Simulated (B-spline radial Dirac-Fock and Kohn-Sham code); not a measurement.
**Dipole and non-dipole photoemission parameters of Rn⁶⁺ 5d3/2**

System: the Rn⁶⁺ ion, [Xe] 4f14 5d10 6s2; threshold 128.7 eV (orbital energy of the model). Model: Dirac-Hartree-Slater photoionisation with a Latter tail; cross sections with all multipoles, angular parameters from the dipole term and its interference with E2. Program: a radial finite-basis atomic code.

For linearly polarised light dσ/dΩ = σ/(4π) [1 + β P₂(cos θ) + (δ + γ cos²θ) sin θ cos φ], with θ from the polarisation vector and φ the angle between the beam and the projection of the electron momentum on the plane normal to the polarisation.

```
hν (eV)  σ (kb)       β       γ      δ
    300    67.4  -0.774  -0.073  0.039
    395    72.0  -0.425  -0.052  0.088
    400    72.2  -0.400  -0.043  0.088
    575    67.1   0.271   0.177  0.055
    581    66.8   0.287   0.181  0.054
    600    65.6   0.336   0.190  0.050
    720    57.3   0.582   0.212  0.029
    732    56.5   0.602   0.211  0.028
    745       ?       ?       ?      ?
    949    43.0   0.868   0.157  0.007
 1486.9    22.9   1.178   0.003  0.001
   1880    15.3   1.283  -0.039  0.007
   2580    8.25   1.377  -0.009  0.021
   2600    8.12   1.378  -0.006  0.021
   2980    6.08   1.404   0.044  0.028
   3150    5.38   1.412   0.071  0.031
   3620    3.93   1.426   0.155  0.039
 5414.7    1.46   1.424   0.522  0.065
   5830    1.20   1.418   0.607  0.071
   5920    1.15   1.416   0.625  0.072
   6000    1.11   1.415   0.641  0.073
   6770   0.801   1.399   0.792  0.084
 8047.8   0.493   1.369   1.026  0.100
   9010   0.356   1.345   1.187  0.113
 9251.7   0.329   1.338   1.225  0.116
   9450   0.309   1.333   1.256  0.119
```

**Question.** Give the values at 745 eV.

**Answer.** σ = 55.6 kb, β = 0.623, γ = 0.210, δ = 0.026.

Values without a named source are computed, but for edge energies of neutral atoms, which are taken from tables.
